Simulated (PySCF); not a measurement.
Isomers of C6H13FOSi, mass 148.072 u with the commonest isotopes. Method used: PBE0/pcSseg-1 in PySCF (dipole) on a GFN2-xTB geometry, gas phase. One conformer each, none proved a minimum here; rigid rotors.

Problem. Order these by radius of gyration √(Σ m r²/M), largest first.
A. `[CH3:1][Si:2]1([CH3:3])[CH2:4][C@@H:5]([CH2:6][F:7])[CH2:8][O:9]1` with C4–C5–C6–F7 60°, C1–Si2–C4–C5 -98°, Si2–C4–C5–C6 -156°, C4–C5–C8–O9 40°, C5–C8–O9–Si2 -28°
B. `[CH3:1][CH2:2]/[C:3](=[CH:4]/[SiH2:5][CH2:6][F:7])[O:8][CH3:9]` with C1–C2–C3–C4 -6°, C3–C4–Si5–C6 173°, C4–Si5–C6–F7 57°, C2–C3–O8–C9 14°
C. `[CH3:1][CH:2]([CH3:3])[C@@H:4]1[CH2:5][CH2:6][O:7][Si@@H:8]1[F:9]` with C1–C2–C4–C5 178°, C2–C4–C5–C6 -157°, C4–C5–C6–O7 39°, C5–C6–O7–Si8 -27°, C6–O7–Si8–F9 124°
D. `[CH3:1][O:2][Si@@H:3]1[CH2:4][CH2:5][C@@H:6]1[C@@H:7]([CH3:8])[F:9]` with C1–O2–Si3–C4 171°, C5–C6–C7–C8 78°, O2–Si3–C4–C5 -126°, Si3–C4–C5–C6 11°, C4–C5–C6–C7 106°, O2–Si3–C6–C5 114°
E. `[CH2:1]=[C:2]([CH3:3])[SiH2:4][C@H:5]([F:6])[O:7][CH2:8][CH3:9]` with C1–C2–Si4–C5 120°, C2–Si4–C5–F6 -171°, Si4–C5–O7–C8 -176°, C5–O7–C8–C9 175°
F. `[CH3:1][SiH2:2][C@H:3]([CH2:4][F:5])[O:6][CH:7]1[CH2:8][CH2:9]1` with C1–Si2–C3–C4 -173°, Si2–C3–C4–F5 168°, Si2–C3–O6–C7 -155°, C3–O6–C7–C8 80°
G. `[CH3:1][SiH2:2][O:3][CH2:4]/[C:5]([CH3:6])=[CH:7]\[CH2:8][F:9]` with C1–Si2–O3–C4 -178°, Si2–O3–C4–C5 -176°, O3–C4–C5–C6 47°, C5–C7–C8–F9 -56°

Solution. G (2.625 Å), B (2.572 Å), E (2.415 Å), F (2.317 Å), A (2.241 Å), D (2.158 Å), C (2.129 Å).

Problem. Order these by rotational constant B, largest first.
A. `[CH3:1][SiH2:2][C@H:3]([CH2:4][F:5])[O:6][CH:7]1[CH2:8][CH2:9]1` with C1–Si2–C3–C4 -173°, Si2–C3–C4–F5 168°, Si2–C3–O6–C7 -155°, C3–O6–C7–C8 80°
B. `[CH3:1][O:2][Si@@H:3]1[CH2:4][CH2:5][C@@H:6]1[C@@H:7]([CH3:8])[F:9]` with C1–O2–Si3–C4 171°, C5–C6–C7–C8 78°, O2–Si3–C4–C5 -126°, Si3–C4–C5–C6 11°, C4–C5–C6–C7 106°, O2–Si3–C6–C5 114°
C. `[CH3:1][Si:2]1([CH3:3])[CH2:4][C@@H:5]([CH2:6][F:7])[CH2:8][O:9]1` with C4–C5–C6–F7 60°, C1–Si2–C4–C5 -98°, Si2–C4–C5–C6 -156°, C4–C5–C8–O9 40°, C5–C8–O9–Si2 -28°
D. `[CH3:1][CH:2]([CH3:3])[C@@H:4]1[CH2:5][CH2:6][O:7][Si@@H:8]1[F:9]` with C1–C2–C4–C5 178°, C2–C4–C5–C6 -157°, C4–C5–C6–O7 39°, C5–C6–O7–Si8 -27°, C6–O7–Si8–F9 124°
E. `[CH3:1][CH2:2]/[C:3](=[CH:4]/[SiH2:5][CH2:6][F:7])[O:8][CH3:9]` with C1–C2–C3–C4 -6°, C3–C4–Si5–C6 173°, C4–Si5–C6–F7 57°, C2–C3–O8–C9 14°
F. `[CH3:1][SiH2:2][O:3][CH2:4]/[C:5]([CH3:6])=[CH:7]\[CH2:8][F:9]` with C1–Si2–O3–C4 -178°, Si2–O3–C4–C5 -176°, O3–C4–C5–C6 47°, C5–C7–C8–F9 -56°

Solution. B (1181 MHz), D (1121 MHz), A (1074 MHz), C (804.4 MHz), E (685.2 MHz), F (597.9 MHz).

Problem. Order these by rotational constant A, smallest first.
A. `[CH3:1][O:2][Si@@H:3]1[CH2:4][CH2:5][C@@H:6]1[C@@H:7]([CH3:8])[F:9]` with C1–O2–Si3–C4 171°, C5–C6–C7–C8 78°, O2–Si3–C4–C5 -126°, Si3–C4–C5–C6 11°, C4–C5–C6–C7 106°, O2–Si3–C6–C5 114°
B. `[CH2:1]=[C:2]([CH3:3])[SiH2:4][C@H:5]([F:6])[O:7][CH2:8][CH3:9]` with C1–C2–Si4–C5 120°, C2–Si4–C5–F6 -171°, Si4–C5–O7–C8 -176°, C5–O7–C8–C9 175°
C. `[CH3:1][SiH2:2][O:3][CH2:4]/[C:5]([CH3:6])=[CH:7]\[CH2:8][F:9]` with C1–Si2–O3–C4 -178°, Si2–O3–C4–C5 -176°, O3–C4–C5–C6 47°, C5–C7–C8–F9 -56°
D. `[CH3:1][Si:2]1([CH3:3])[CH2:4][C@@H:5]([CH2:6][F:7])[CH2:8][O:9]1` with C4–C5–C6–F7 60°, C1–Si2–C4–C5 -98°, Si2–C4–C5–C6 -156°, C4–C5–C8–O9 40°, C5–C8–O9–Si2 -28°
E. `[CH3:1][CH2:2]/[C:3](=[CH:4]/[SiH2:5][CH2:6][F:7])[O:8][CH3:9]` with C1–C2–C3–C4 -6°, C3–C4–Si5–C6 173°, C4–Si5–C6–F7 57°, C2–C3–O8–C9 14°
F. `[CH3:1][SiH2:2][C@H:3]([CH2:4][F:5])[O:6][CH:7]1[CH2:8][CH2:9]1` with C1–Si2–C3–C4 -173°, Si2–C3–C4–F5 168°, Si2–C3–O6–C7 -155°, C3–O6–C7–C8 80°
G. `[CH3:1][CH:2]([CH3:3])[Si@@H:4]([CH:5]=[O:6])[C@@H:7]([CH3:8])[F:9]` with C1–C2–Si4–C5 180°, C2–Si4–C5–O6 103°, C2–Si4–C7–C8 -52°

Solution. G (1328 MHz), F (1381 MHz), A (1706 MHz), B (1846 MHz), E (1954 MHz), C (2363 MHz), D (2490 MHz).

```tsv
SMILES	point group	Ia (u·Å²)	Ib (u·Å²)	Ic (u·Å²)	κ	μa (D)	μb (D)	μc (D)
C[SiH2]OC/C(C)=C\CF	C1	213.87	845.21	981.00	-0.91	0.36	0.97	0.85
CC/C(=C/[SiH2]CF)OC	C1	258.58	737.57	963.47	-0.78	3.79	0.50	1.21
CC(C)[C@@H]1CCO[Si@@H]1F	C1	258.60	450.85	633.38	-0.44	1.74	1.91	1.04
C[Si]1(C)C[C@@H](CF)CO1	C1	202.99	628.28	655.51	-0.96	0.08	1.16	1.48
CO[Si@@H]1CC[C@@H]1[C@@H](C)F	C1	296.28	428.00	655.40	-0.12	0.28	0.47	0.13
C=C(C)[SiH2][C@H](F)OCC	C1	273.83	622.75	831.02	-0.67	0.05	1.77	1.06
CC(C)[Si@@H](C=O)[C@@H](C)F	C1	380.65	426.65	678.05	0.51	1.88	0.16	0.09
C[SiH2][C@H](CF)OC1CC1	C1	365.93	470.65	752.81	0.13	0.80	0.86	0.56
```

Cost: 8 timed runs behind this (PBE0/pcSseg-1 NMR shielding; inputs of 22 atoms) took 45 s to 1.9 min of wall time each (median 88 s), on one thread of various Arm Neoverse processors. The hosts were shared, so the times are rough.
